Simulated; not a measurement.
The numbers below are computed, except where a source is named.
Removal energies from the polonium ion Po2+, [Hg] 6p2, by Delta-SCF beside the eigenvalue of the level emptied. Code: a radial shooting solver on a logarithmic mesh with Libxc functionals. Model: scalar-relativistic Kohn-Sham, BLYP, spin-polarised, spherical densities, finite nucleus; Fermi nuclear charge, rms radius of each element as measured or else 0.836 A^(1/3) + 0.57 fm. Open shells are filled with parallel spins first.

| removed from | final configuration | Delta-SCF (eV) | -eigenvalue (eV) |
|---|---|---|---|
| 6p | [Hg] 6p1 | 25.957 | 21.643 |
| 6s | [Xe] 4f14 5d10 6s1 6p2 | 38.263 | 33.183 |
| 5d | [Xe] 4f14 5d9 6s2 6p2 | 58.548 | 50.996 |
| 5p | [Kr] 4d10 4f14 5s2 5p5 5d10 6s2 6p2 | 132.83 | 124.16 |

Run times: 5 timed runs behind this took 0.39 to 0.41 s of wall time each (median 0.39 s), on one thread (processor not recorded).
